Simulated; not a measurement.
Kinetic energies: the exact non-interacting value of the Kohn-Sham orbitals and orbital-free approximations, as 100 (|E| - |E exact|)/|E exact|, negative where the magnitude is too small. Species: Po4+ [Hg]; Rf3+ [Rn] 5f14 7s1; No+ [Rn] 5f14 7s1; Si2+ [Ne] 3s2; Mt4+ [Rn] 5f14 6d5. Calculated with a radial shooting solver on a logarithmic mesh with Libxc functionals: non-relativistic Kohn-Sham, LDA (Slater exchange, Perdew-Wang correlation), spin-polarised, spherical densities, point nucleus. Every spin shell is full or empty, so the densities are truly spherical. Functionals are evaluated on that one density, not self-consistently.

functional	Po4+	Rf3+	No+	Si2+	Mt4+
exact (hartree)	20661.7	34320.1	32774.9	286.650	38365.2
Thomas-Fermi	-4.53	-4.23	-4.26	-7.58	-4.17
von Weizsacker	-65.19	-67.62	-67.41	-36.59	-68.12
TF + vW	+30.27	+28.15	+28.33	+55.83	+27.71
TF + vW/9	-0.67	-0.63	-0.64	-0.53	-0.62
LC94	+0.03	+0.04	+0.04	+0.14	+0.04
revAPBEK	+0.19	+0.17	+0.17	+0.66	+0.17
Thakkar	-0.79	-0.84	-0.84	-0.03	-0.86
Pearson	-0.82	-0.76	-0.76	-1.74	-0.75
PG1	+12.17	+11.21	+11.29	+26.26	+11.01
Ernzerhof	-0.46	-0.45	-0.45	+0.16	-0.45

Timing: 5 timed runs behind this needed 0.1 to 0.31 s of wall time each (median 0.29 s), on one thread (processor not recorded).
